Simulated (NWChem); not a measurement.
System: C$_{2}$H$_{2}$O$_{3}$; SMILES O=C1OCO1

Parts of the log:

```
             Northwest Computational Chemistry Package (NWChem) 7.3.0
             --------------------------------------------------------

                             Geometry "geometry" -> ""
                             -------------------------

 Output coordinates in angstroms (scale by  1.889725989 to convert to a.u.)

  No.       Tag          Charge          X              Y              Z
 ---- ---------------- ---------- -------------- -------------- --------------
    1 O                    8.0000     0.00000000     0.00000000     1.74834600
    2 C                    6.0000     0.00000000     0.00000000     0.57344400
    3 O                    8.0000     0.00000000    -1.00893000    -0.34317000
    4 C                    6.0000     0.00000000     0.00000000    -1.33814400
    5 O                    8.0000     0.00000000     1.00893000    -0.34317000
    6 H                    1.0000    -0.91505400     0.00000000    -1.95014100
    7 H                    1.0000     0.91505400     0.00000000    -1.95014100

 Effective nuclear repulsion energy (a.u.)     177.5700896481

                              NWChem Property Module
                              ----------------------

  itol2e modified to match energy
  convergence criterion.

                                 NWChem DFT Module
                                 -----------------

 Summary of "ao basis" -> "ao basis" (spherical)
 ------------------------------------------------------------------------------
       Tag                 Description            Shells   Functions and Types
 ---------------- ------------------------------  ------  ---------------------
 O                          cc-pvtz                 10       30   4s3p2d1f
 C                          cc-pvtz                 10       30   4s3p2d1f
 H                          cc-pvtz                  6       14   3s2p1d

  itol2e modified to match energy
  convergence criterion.

[...]

          -----------------------
          Electric field gradient
          -----------------------

 1 a.u. = 0.324123 10**(16) esu/cm**3  ( or statvolts/cm**2 ) = 0.97174 10**(22) v/m**2

 ------------------------------------------------------------
   Atom      X         Y         Z
 ------------------------------------------------------------
    1 O    0.00000   0.00000   3.30389
 ------------------------------------------------------------

 Electric field gradient in molecular frame (a.u.)
         XX             YY             ZZ             XY             XZ             YZ
 ------------------------------------------------------------------------------------------
       -0.541189       1.128293      -0.587104       0.000000       0.000000      -0.000000

 Principal components (a.u.) and orientation
 of principal axis w.r.t. absolute frame                      Asymmetry parameter eta
 --------------------------------------------------------------------------------------
        1.128293      -0.587104      -0.541189                       0.040694

        0.000000      -0.000000       1.000000
        1.000000       0.000000      -0.000000
       -0.000000       1.000000       0.000000

 ------------------------------------------------------------
   Atom      X         Y         Z
 ------------------------------------------------------------
    2 C    0.00000   0.00000   1.08365
 ------------------------------------------------------------

 Electric field gradient in molecular frame (a.u.)
         XX             YY             ZZ             XY             XZ             YZ
 ------------------------------------------------------------------------------------------
       -0.247811      -0.057369       0.305180      -0.000000       0.000000      -0.000000

 Principal components (a.u.) and orientation
 of principal axis w.r.t. absolute frame                      Asymmetry parameter eta
 --------------------------------------------------------------------------------------
        0.305180      -0.247811      -0.057369                       0.624032

        0.000000       1.000000      -0.000000
       -0.000000       0.000000       1.000000
        1.000000      -0.000000       0.000000

 ------------------------------------------------------------
   Atom      X         Y         Z
 ------------------------------------------------------------
    3 O    0.00000  -1.90660  -0.64850
 ------------------------------------------------------------

 Electric field gradient in molecular frame (a.u.)
         XX             YY             ZZ             XY             XZ             YZ
 ------------------------------------------------------------------------------------------
        1.419275       0.118546      -1.537821      -0.000000       0.000000       0.058427

 Principal components (a.u.) and orientation
 of principal axis w.r.t. absolute frame                      Asymmetry parameter eta
 --------------------------------------------------------------------------------------
       -1.539879       1.419275       0.120604                       0.843359

       -0.000000       1.000000       0.000000
       -0.035209      -0.000000       0.999380
        0.999380       0.000000       0.035209

 ------------------------------------------------------------
   Atom      X         Y         Z
 ------------------------------------------------------------
    4 C    0.00000   0.00000  -2.52873
 ------------------------------------------------------------

[...]
```

Level: PBE0/cc-pVTZ. The geometry was optimised at PBE0/def2-SVP. NWChem prints the field gradient with the sign opposite to the second derivative of the potential.

### Question
Write an input that gives this output.

### Answer
One answer among several that fit: the input that was run:
```
start job
memory heap 200 mb stack 900 mb global 1100 mb
geometry units angstroms noautosym nocenter noautoz
  O      0.000000     0.000000     1.748346
  C      0.000000     0.000000     0.573444
  O      0.000000    -1.008930    -0.343170
  C      0.000000     0.000000    -1.338144
  O      0.000000     1.008930    -0.343170
  H     -0.915054     0.000000    -1.950141
  H      0.915054     0.000000    -1.950141
end
basis spherical
  * library cc-pvtz
end
dft
  xc pbe0
  iterations 150
  semidirect filesize 400000000
end
property
  efieldgrad
end
task dft property
```
